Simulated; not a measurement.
Results of a calculation; reference values are marked as such.
Lr, configuration [Rn] 5f14 7s2 7p1. Code: a radial shooting solver on a logarithmic mesh with Libxc functionals. Model: scalar-relativistic Kohn-Sham, PBE, spin-unpolarised, spherical densities, finite nucleus; Fermi nuclear charge, rms radius 5.95 fm (estimated from 0.836 A^(1/3) + 0.57 fm).

X-ray form factor f0, the Fourier transform of the density (f0(0) = 103):

sin(theta)/lambda (1/angstrom),f0 (electrons)
0.05,101.283
0.1,97.512
0.15,93.108
0.2,88.438
0.25,83.643
0.3,78.881
0.4,70.042
0.5,62.575
0.6,56.451
0.8,47.168
1,40.459
1.25,34.184
1.5,29.181
2,21.376

Timing: the calculation behind this took 0.18 s on one thread (processor not recorded).
